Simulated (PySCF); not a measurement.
# CH6Ge2O

CH6Ge2O is a germylene (divalent Ge1, bonded to 1 C + 1 O), neutral, singlet. The structure, one conformer, was relaxed in the gas phase by PBE0-D3(BJ)/def2-SVP. No frequency run checks that it is a minimum.

The strong deshielding of the divalent centre rests on a low-lying excitation, and density functionals tend to overstate it.

SMILES: [CH3][Ge][O][GeH3]

Coordinates in Å:
```
Ge1     0.886   -1.783   -0.453
C2      1.761   -0.050    0.047
O3     -0.822   -1.260   -0.378
Ge4    -1.700    0.242    0.008
H5      2.859   -0.123    0.012
H6      1.465    0.247    1.069
H7      1.442    0.758   -0.636
H8     -1.327    1.330   -1.020
H9     -3.197   -0.095   -0.076
H10    -1.325    0.708    1.429
```

Shieldings: GIAO PBE0/pcSseg-2. Shifts are against computed references at the same level: C TMS (σ 184.1 ppm), H TMS (σ 31.24 ppm). Core levels by delta-SCF with SCAN, pcX-2 on the ionised atom and pcseg-1 elsewhere, spin-free X2C; from the vacuum level, for chosen atoms.

(1) Give the shieldings and core levels atom by atom.

(2) By CAM-B3LYP/def2-SVPD (TDDFT singlets, Tamm-Dancoff triplets, ionisation by delta-SCF), where does absorption start, and what does vertical ionisation take?

## Answers

(1) 
| atoms | bonded to | σ (ppm) | δ (ppm) | core level (eV) |
| --- | --- | --- | --- | --- |
| Ge1 | 1 C + 1 O | 415.9 | - | - |
| C2 | 1 Ge + 3 H | 147.7 | 36.4 | 1s 289.74 |
| O3 | 2 Ge | 77.9 | - | 1s 536.78 |
| Ge4 | 1 O + 3 H | 1449.3 | - | - |
| H5 H6 H7 | 1 C | 30.43 | 0.81 | - |
| H8 H9 H10 | 1 Ge | 25.88 | 5.37 | - |

Values are those of this one static structure, with the three H of a rotating XH3 group averaged; atoms that internal rotation interchanges would show their mean in an NMR spectrum.

(2) The lowest singlet lies at 3.23 eV (f 0.022), the strongest of the first 6 at 5.63 eV (f 0.099), the lowest triplet at 2.17 eV; vertical ionisation takes 8.62 eV.

Shieldings and excitations lack spin-orbit coupling, which matters at and next to atoms heavier than Zn.

Time and hardware: 3 timed runs behind this (inputs of 10 atoms) took 9.2 to 54 s of wall time each, on one thread of Intel Xeon Platinum 8488C. For example: TDDFT CAM-B3LYP/def2-SVPD, 47 s; PBE0/pcSseg-2 NMR shielding, 54 s. Each time covers all that its run computed. The hosts were shared with other jobs.
